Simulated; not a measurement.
C₈H₇CoO₂Se⁻, that is Co(C5H4SeMe)(CO)2 with one electron more. The state is a doublet with charge -1. Geometry PBE-D4/def2-SVP; atoms count from 1.

```xyz
19

Co    1.562   -0.166   -0.799
C    -0.515   -0.044    0.411
Se   -0.681   -0.862    2.118
C    -2.551   -0.345    2.509
C    -0.661   -0.716   -0.854
C    -0.346    0.226   -1.878
C     0.095    1.443   -1.253
C     0.029    1.263    0.161
H    -2.814   -0.754    3.507
H    -3.234   -0.765    1.746
H    -2.647    0.758    2.525
H    -1.033   -1.739   -0.988
H    -0.393    0.042   -2.959
H     0.423    2.351   -1.775
H     0.293    1.996    0.933
C     2.750   -0.155   -2.068
O     3.686   -0.235   -2.790
C     2.588   -0.904    0.405
O     3.452   -1.393    1.049
```

Single mean-field runs in def2-TZVP are fitted with def2-universal-jkfit. The relaxed charge -1 doublet is spin-contaminated (final ⟨S²⟩ up to 0.92, 0.75 for a pure state).

Problem. Estimate the Mulliken populations from the PBE0/def2-TZVP orbitals of the program.

Solution. 
| atom | charge (e) | spin (α − β) | d electrons |
| --- | --- | --- | --- |
| Co1 | 0.42 | 1.02 | 7.82 |
| C2 | 0.07 | 0.10 | – |
| Se3 | -0.05 | -0.01 | – |
| C4 | -0.43 | 0.00 | – |
| C5 | -0.28 | -0.01 | – |
| C6 | -0.18 | 0.03 | – |
| C7 | -0.19 | 0.02 | – |
| C8 | -0.27 | -0.01 | – |
| H9 | 0.11 | 0.00 | – |
| H10 | 0.13 | 0.00 | – |
| H11 | 0.13 | 0.00 | – |
| H12 | 0.08 | 0.00 | – |
| H13 | 0.08 | 0.00 | – |
| H14 | 0.08 | 0.00 | – |
| H15 | 0.08 | 0.00 | – |
| C16 | -0.17 | -0.01 | – |
| O17 | -0.23 | -0.08 | – |
| C18 | -0.17 | 0.01 | – |
| O19 | -0.23 | -0.06 | – |
Mulliken values depend strongly on the basis.

Problem. Where does the spin sit?

Solution. Summed by element: Co 1.02, C 0.12, Se -0.01, H 0.01, O -0.14, of 1 unpaired in all. Largest on single atoms: Co1 1.02, C2 0.10, O17 -0.08.

Problem. And the Mayer bond orders between heavy atoms (over 0.3)?

Solution. Co1–C16 1.07 (1.74 Å); Co1–C18 1.07 (1.75 Å); C2–Se3 1.00 (1.90 Å); C2–C5 1.24 (1.44 Å); C2–C8 1.25 (1.44 Å); Se3–C4 1.00 (1.98 Å); C5–C6 1.35 (1.43 Å); C6–C7 1.29 (1.44 Å); C7–C8 1.33 (1.43 Å); C16–O17 2.09 (1.18 Å); C18–O19 2.10 (1.18 Å).
